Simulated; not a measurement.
Results at the PBE0-D4/def2-TZVP geometry: HOMO energy (ωB97M-V/def2-TZVPP) -8.84 eV; HOMO–LUMO gap (B3LYP/def2-TZVPP) 4.46 eV; LUMO energy (B3LYP/def2-TZVPP) -2.01 eV.

Each molecule was computed in one conformer, which needn't be the lowest.

Which molecule gave them?
A. `N=[C]1C[O][AlH]1`
B. `C[B](F)[SnH3]`
C. `OC(O)(F)O[SiH3]`
D. `COC1(F)C=C1`

A. The others give `OC(O)(F)O[SiH3]`: -11.47, 8.75, -0.11; `COC1(F)C=C1`: -10.11, 6.88, -0.65; `C[B](F)[SnH3]`: -9.70, 5.95, -1.46.

B3LYP here is the variant with VWN-RPA as its local correlation; programs differ in this.

Wall time of a run on species here: PBE0-D4/def2-TZVP vibrational analysis, 2.8 min. It ran on 2 threads of Arm Neoverse V2. Shared host; development build.
